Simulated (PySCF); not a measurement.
CH3Cl3Sn, charge +1, doublet, geometry from GFN2-xTB (such geometries of metal compounds can be far from the true shape) (a state made from the parent by changing its charge; the spin is typed, not shown lowest) (all electrons, no relativity).

The PySCF input:
```python
from pyscf import gto, scf, dft

mol = gto.M(
    atom='''
C    -2.428949   -0.349516    0.105120
Sn   -0.112564   -0.016198    0.004872
Cl    0.696933   -1.410273   -1.669274
Cl    0.224163    2.228412   -0.494969
Cl    0.740126   -0.579096    2.092349
H    -2.522982   -1.394042    0.382094
H    -2.753346    0.352361    0.865862
H    -2.762509   -0.115074   -0.900050
''',
    basis='sto-3g',
    charge=1,
    spin=1,
    verbose=4,
)

mf = dft.UKS(mol)
mf.xc = 'tpss'
mf.kernel()
```

Task: Estimate the HOMO energy that TPSS/STO-3G run with PySCF returns for this input.

Result: -11.89 eV

Task: What is the computed nuclear repulsion energy (TPSS/STO-3G)?

Result: 868.7089 Eh

Task: What total energy does TPSS/STO-3G give?

Result: -7370.0151 Eh

Task: What is the computed number of basis functions (TPSS/STO-3G)?

Result: 62

Task: Give the Mulliken (on the basis functions themselves) charges in atom order at the level TPSS/STO-3G.

Result: C1 -0.26, Sn2 1.20, Cl3 -0.13, Cl4 -0.13, Cl5 -0.13, H6 0.15, H7 0.15, H8 0.15

Task: Give the <S^2> at the level TPSS/STO-3G.

Result: 0.754

These values belong to the state on which the SCF converged, which isn't shown to be the lowest.
